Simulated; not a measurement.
All-electron atom: neutral dysprosium in [Xe] 4f10 6s2. Calculated with a radial shooting solver on a logarithmic mesh with Libxc functionals: Dirac Kohn-Sham, PBE, spin-unpolarised, spherical densities, finite nucleus; open shells fill j = l - 1/2 first; Fermi nuclear charge, rms radius 5.2218 fm.

Radial electron density D(r) = 4 pi r^2 rho(r):

r (bohr)  D(r) (e/bohr)
0.004202          38.62
0.004892          46.03
0.00574           54.49
0.006683          62.86
0.00778           71.11
0.00913           79.04
0.01063           85.16
0.01247           89.41
0.01452           90.88
0.01704           89.70
0.01984           86.58
0.02309           82.84
0.0271            80.28
0.03155           81.16
0.03702           86.89
0.0431            96.40
0.05058           107.8
0.05888           115.7
0.06855           116.9
0.08044           109.9
0.09365           98.87
0.1099            90.03
0.1279            89.90
0.1501            97.66
0.1748            104.3
0.2035            100.7
0.2388            83.20
0.278             61.80
0.3262            47.50
0.3798            46.84
0.4457            52.87
0.5188            54.42
0.604             47.50
0.7088            35.01
0.8251            24.28
0.9683            17.22
1.127             13.59
1.323             10.79
1.54              8.026
1.793             5.307
2.104             3.061
2.449             1.753
2.874             1.084
3.346            0.8119
3.927            0.6409
4.571            0.4744
5.322            0.3015
6.245            0.1540
7.27            0.06680
8.532           0.02192
9.932          0.005849
11.66          0.001063
13.57         0.0001510

D(r) has 4 maxima, at r = 0.0146, 0.0648, 0.180, 0.494 bohr, and minima at 0.0284, 0.119, 0.353 bohr, inside which lie 2.02, 11.19, 29.46 electrons.

Timing: the calculation behind this needed 0.22 s (wall time) on one thread (processor not recorded).
